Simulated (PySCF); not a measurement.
**Structure elucidation problem**

The spectra below were simulated for a compound C$_{2}$H$_{11}$B$_{3}$N$_{4}$.

1H NMR (400 MHz, computed): δ 5.01 (br s, 1H), 4.64 (br, 2H), 4.48 (br s, 2H), 2.56 (s, 6H).

13C{1H} NMR (computed): δ 36.7 (2C).

[PySCF: structure optimised with PBE0-D3(BJ)/def2-SVP; PBE0/pcSseg-1 with gauge-including orbitals; rapidly exchanging positions averaged; no solvent; no relativistic terms; a single conformation]

References, each an isolated molecule treated in the same way: TMS for 1H (31.27 ppm), 13C (184.41 ppm).

What is the structure?

Answers


1 carbon signal for 2 carbons: some carbons are equivalent by symmetry or fast rotation. Carbon types of the structure: 2 × CH3, leaving 5 H on heteroatoms. δC 36.7: methyl carbon bonded to N; deshielded by the electronegative neighbour. δH 5.01, 4.48: hydrogen on a nitrogen bonded to 2 B, in a 6-membered ring; exchangeable, gas-phase position. δH 4.64: hydrogen on a boron bonded to 2 N, in a 6-membered ring. δH 2.56: hydrogen on a methyl carbon bonded to N; its carbon carries N, an electronegative neighbour.

The compound is `CN(C)B1NBNBN1`.

The shifts were computed for this structure.

OH and NH positions are those of a molecule without intermolecular hydrogen bonds; in solution they move with solvent, concentration and temperature, and exchange usually removes their couplings. Hydrogens on boron are broadened and split by 11B (spin 3/2, 80 %) and 10B (spin 3). Shifts are as computed. Against solution values, carbons near 30 ppm lie about +2 ppm off and those near 130 ppm about +5 ppm. Of 1211 compounds with measured shifts, 218 miss one by over three times the rms of a fit or turn the order of signals round; such compounds aren't used in these exercises. Multiplicities follow the n + 1 count of equivalent neighbours, as no J values were calculated; m marks all less simple cases, F and P coupling included.

Timing: the PBE0/pcSseg-1 NMR shielding run behind this (20 atoms in its input) needed 27 s (wall time) on one thread of AMD EPYC 9B14, with a peak memory of 0.94 GiB. The host was shared with other jobs.
